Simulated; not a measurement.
Reactions of `CB[CH2][SbH2]`.

Isolated molecules relaxed with PBE0-D4/def2-TZVP; ΔE leaves out vibrations. CCSD(T)/CBS is the MP2 limit (def2-TZVPP, def2-QZVPP) plus CCSD(T) − MP2 in def2-TZVPP, frozen cores. This one scheme is used for every species, atoms too. Functionals use def2-TZVPP. Open shells (•) are unrestricted, without spin–orbit coupling. Spin–orbit coupling would lower the free atoms: a little for B, C. def2 core potentials past Kr. For Sb, Se outer-core shells are correlated without core-valence functions, so the limit isn't a true one: a few kJ/mol of doubt a bond, and 10 to 20 or more in all where bonds break to atoms. Scalar relativity is left out up to krypton. Each species was taken in one conformer, which may not be the lowest.

```csv
reaction,r2SCAN-D4 (kJ/mol),PBE-D4 (kJ/mol),CCSD/CBS(def2) (kJ/mol)
`CB[CH2][SbH2]` → `[CH2]BC`• + `[SbH2]`•,232,256,246
`CB[CH2][SbH2]` + `NC[SiH3]` → `N[CH]([SiH3])[SbH2]` + `CBC`,31,31,33
`CB[CH2][SbH2]` + CH₃SH → `S[CH2][SbH2]` + `CBC`,38,39,36
`CB[CH2][SbH2]` + `NC=O` → `O=C[NH][SbH2]` + `CBC`,9,13,11
`CB[CH2][SbH2]` → B• + 2 C• + 8 H• + Sb•,4120,4166,4055
`CB[CH2][SbH2]` + CH₃SH → `C[S][SbH2]` + `CBC`,-38,-36,-34
`CB[CH2][SbH2]` + `NC=[Se]` → `CBNC=[Se]` + `[CH3][SbH2]`,-75,-72,-81
```

Task: Give the CCSD(T)/CBS values in the same order. (Estimate.)

Result: the program gave: 263, 33, 38, 13, 4105, -31, -80 kJ/mol.

Largest T1 diagnostic: 0.017, for `CBNC=[Se]`.

Wall-clock times of runs on species here (3 to 12 atoms): PBE-D4/def2-TZVPP single point (14 runs), 0.35 to 3.5 s each; PBE0-D4/def2-TZVP vibrational analysis (12 runs), 2.1 s to 7.5 min each. They ran on 2 to 4 threads of various AMD EPYC, Arm Neoverse and Intel Xeon processors (where recorded). Some hosts were shared with other jobs. The program was a development build.
